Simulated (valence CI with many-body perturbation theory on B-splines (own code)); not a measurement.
E1 transitions of Bh¹⁰²⁺

Computed by valence CI with perturbative core correlation (CI+MBPT): three valence electrons over a frozen Dirac-Fock core [He], a basis of 11 s, 11 p, 10 d, 8 f, 5 g, 2 h functions for each j, with the one-electron correlation potential Σ1, the two-electron term Σ2, the three-electron term Σ3, Breit, model QED; selected CI, second order for the rest, scaled by the run's own slope (own B-spline code, finite nucleus).

The last digits are not significant, and no measured levels were compared; by estimate large intervals hold to a few tenths of a per cent, small ones and those within an open d or f shell to about a per cent.

Lines 151 to 200 of 585 in falling wavelength, among levels below 340860 × 10³ cm⁻¹, chosen from the strongest by gf and those to the six lowest levels. Wavelengths and rates use the calculated energies. Electric multipoles are in the length gauge, E1 and E2 with the static RPA response of the core. Weak lines are less certain than strong ones. Lines between different terms over intervals too small for the method are left out, as are lines whose strength nearly cancels. The highest levels of a list are the least certain.

Levels are named by their leading jj configuration (3d3/2^4 stands for four electrons in 3d with j = 3/2), which in mixed levels can hold well under half, so a name can repeat and another be missing. Letters in brackets count levels of one name in rising energy.

| λ vac (Å) | Upper | Lower | A (s⁻¹) | log gf | Branch % |
| --- | --- | --- | --- | --- | --- |
| 4.407 | (2s 2p3/2 3p3/2) J=5/2 [a] | (2s 2p3/2 3s) J=5/2 | 4.76e+13 | -0.08 | 4.3 |
| 4.399 | (2p1/2 2p3/2 3p3/2) J=1/2 [b] | (2p1/2 2p3/2 3s) J=3/2 [b] | 6.53e+13 | -0.42 | 3.5 |
| 4.315 | (2s 2p1/2 5p1/2) J=3/2 | (2s 2p1/2 4d3/2) J=3/2 [b] | 1.79e+13 | -0.70 | 1.6 |
| 4.309 | (2p1/2^2 5p1/2) J=1/2 | (2p1/2^2 4d3/2) J=3/2 | 7.87e+13 | -0.36 | 4.5 |
| 4.306 | (2s 2p3/2 3p3/2) J=5/2 [b] | (2s 2p3/2 3s) J=3/2 [a] | 8.43e+12 | -0.85 | 0.5 |
| 4.306 | (2p1/2^2 5s) J=1/2 | (2p1/2^2 4p3/2) J=3/2 | 1.43e+14 | -0.10 | 19.7 |
| 4.305 | (2s 2p1/2 5p1/2) J=1/2 [a] | (2s 2p1/2 4d3/2) J=3/2 [a] | 7.99e+13 | -0.35 | 9.0 |
| 4.304 | (2s 2p1/2 5s) J=3/2 | (2s 2p1/2 4p3/2) J=3/2 [b] | 3.29e+13 | -0.44 | 4.3 |
| 4.304 | (2s 2p1/2 5p1/2) J=3/2 | (2s 2p1/2 4d3/2) J=5/2 | 6.03e+13 | -0.17 | 5.4 |
| 4.304 | (2s 2p1/2 5p1/2) J=1/2 [b] | (2s 2p1/2 4d3/2) J=1/2 | 3.50e+13 | -0.71 | 4.6 |
| 4.303 | (2s^2 5p1/2) J=1/2 | (2s^2 4d3/2) J=3/2 | 8.07e+13 | -0.35 | 14.6 |
| 4.302 | (2s 2p1/2 5s) J=3/2 | (2s 2p1/2 4p3/2) J=5/2 | 1.11e+14 | 0.09 | 14.5 |
| 4.300 | (2s 2p1/2 5s) J=1/2 [a] | (2s 2p1/2 4p3/2) J=3/2 [a] | 1.48e+14 | -0.08 | 19.9 |
| 4.299 | (2s 2p1/2 5p1/2) J=1/2 [b] | (2s 2p1/2 4d3/2) J=3/2 [b] | 4.47e+13 | -0.61 | 5.9 |
| 4.296 | (2s^2 5s) J=1/2 | (2s^2 4p3/2) J=3/2 | 1.49e+14 | -0.08 | 19.0 |
| 4.295 | (2s 2p1/2 5s) J=1/2 [b] | (2s 2p1/2 4p3/2) J=1/2 | 6.53e+13 | -0.44 | 9.0 |
| 4.293 | (2s 2p1/2 5s) J=1/2 [b] | (2s 2p1/2 4p3/2) J=3/2 [b] | 8.32e+13 | -0.34 | 11.4 |
| 3.899 | (2s 2p1/2 5p3/2) J=3/2 [b] | (2s 2p1/2 4d5/2) J=5/2 [b] | 2.75e+13 | -0.60 | 5.1 |
| 3.897 | (2p1/2^2 5p3/2) J=3/2 | (2p1/2^2 4d5/2) J=5/2 | 3.26e+13 | -0.53 | 5.6 |
| 3.896 | (2s 2p1/2 5p3/2) J=3/2 [a] | (2s 2p1/2 4d5/2) J=5/2 [a] | 3.25e+13 | -0.53 | 8.7 |
| 3.895 | (2s^2 5p3/2) J=3/2 | (2s^2 4d5/2) J=5/2 | 3.24e+13 | -0.53 | 16.9 |
| 3.893 | (2s 2p1/2 5p3/2) J=5/2 | (2s 2p1/2 4d5/2) J=7/2 | 2.89e+13 | -0.40 | 15.6 |
| 3.801 | (2s 2p1/2 5g7/2) J=5/2 | (2s 2p1/2 4f7/2) J=5/2 | 1.52e+13 | -0.70 | 3.0 |
| 3.800 | (2p1/2^2 5g7/2) J=7/2 | (2p1/2^2 4f7/2) J=7/2 | 1.67e+13 | -0.54 | 3.3 |
| 3.800 | (2s 2p1/2 5g7/2) J=7/2 [b] | (2s 2p1/2 4f7/2) J=7/2 [b] | 1.45e+13 | -0.60 | 2.9 |
| 3.799 | (2s 2p1/2 5g7/2) J=7/2 [a] | (2s 2p1/2 4f7/2) J=7/2 [a] | 1.67e+13 | -0.54 | 3.3 |
| 3.799 | (2s^2 5g7/2) J=7/2 | (2s^2 4f7/2) J=7/2 | 1.67e+13 | -0.54 | 3.3 |
| 3.798 | (2s 2p1/2 5g7/2) J=9/2 | (2s 2p1/2 4f7/2) J=9/2 | 1.59e+13 | -0.46 | 3.1 |
| 3.763 | (2s 2p1/2 5g9/2) J=7/2 | (2s 2p1/2 4f7/2) J=5/2 | 4.48e+14 | 0.88 | 90.8 |
| 3.761 | (2p1/2^2 5g9/2) J=9/2 | (2p1/2^2 4f7/2) J=7/2 | 4.77e+14 | 1.01 | 96.9 |
| 3.761 | (2s 2p1/2 5g9/2) J=9/2 [b] | (2s 2p1/2 4f7/2) J=7/2 [b] | 4.53e+14 | 0.98 | 92.1 |
| 3.761 | (2s 2p1/2 5g9/2) J=7/2 | (2s 2p1/2 4f7/2) J=7/2 [b] | 2.96e+13 | -0.30 | 6.0 |
| 3.761 | (2s 2p1/2 5g9/2) J=9/2 [a] | (2s 2p1/2 4f7/2) J=7/2 [a] | 4.77e+14 | 1.00 | 96.9 |
| 3.760 | (2s^2 5g9/2) J=9/2 | (2s^2 4f7/2) J=7/2 | 4.77e+14 | 1.00 | 96.9 |
| 3.759 | (2s 2p1/2 5g9/2) J=11/2 | (2s 2p1/2 4f7/2) J=9/2 | 4.77e+14 | 1.08 | 97.0 |
| 3.759 | (2s 2p1/2 5g9/2) J=9/2 [b] | (2s 2p1/2 4f7/2) J=9/2 | 2.37e+13 | -0.30 | 4.8 |
| 3.730 | (2p1/2^2 5f5/2) J=5/2 | (2p1/2^2 4d5/2) J=5/2 | 1.99e+13 | -0.60 | 2.2 |
| 3.728 | (2s 2p1/2 5f5/2) J=5/2 [b] | (2s 2p1/2 4d5/2) J=5/2 [b] | 1.47e+13 | -0.74 | 1.6 |
| 3.726 | (2s 2p1/2 5f5/2) J=5/2 [a] | (2s 2p1/2 4d5/2) J=5/2 [a] | 1.96e+13 | -0.61 | 2.1 |
| 3.723 | (2s 2p1/2 5f5/2) J=7/2 | (2s 2p1/2 4d5/2) J=7/2 | 1.84e+13 | -0.51 | 2.1 |
| 3.721 | (2s^2 5f5/2) J=5/2 | (2s^2 4d5/2) J=5/2 | 1.97e+13 | -0.61 | 2.1 |
| 3.676 | (2s 2p1/2 5g7/2) J=5/2 | (2s 2p1/2 4f5/2) J=3/2 | 4.23e+14 | 0.71 | 83.1 |
| 3.674 | (2s 2p1/2 5g7/2) J=7/2 [b] | (2s 2p1/2 4f5/2) J=5/2 [b] | 4.36e+14 | 0.85 | 85.9 |
| 3.674 | (2s 2p1/2 5g7/2) J=5/2 | (2s 2p1/2 4f5/2) J=5/2 [b] | 5.21e+13 | -0.20 | 10.2 |
| 3.674 | (2p1/2^2 5g7/2) J=7/2 | (2p1/2^2 4f5/2) J=5/2 | 4.76e+14 | 0.89 | 93.6 |
| 3.674 | (2s 2p1/2 5g7/2) J=7/2 [a] | (2s 2p1/2 4f5/2) J=5/2 [a] | 4.75e+14 | 0.89 | 93.6 |
| 3.673 | (2s^2 5g7/2) J=7/2 | (2s^2 4f5/2) J=5/2 | 4.75e+14 | 0.89 | 93.5 |
| 3.672 | (2s 2p1/2 5g7/2) J=9/2 | (2s 2p1/2 4f5/2) J=7/2 | 4.75e+14 | 0.98 | 93.6 |
| 3.672 | (2s 2p1/2 5g7/2) J=7/2 [b] | (2s 2p1/2 4f5/2) J=7/2 | 3.91e+13 | -0.20 | 7.7 |
| 3.667 | (2s 2p1/2 5f7/2) J=5/2 | (2s 2p1/2 4d5/2) J=3/2 | 2.58e+14 | 0.49 | 29.9 |

The calculation behind this took 99 s of wall time on one thread of Arm Neoverse V1. The host was shared with other jobs.
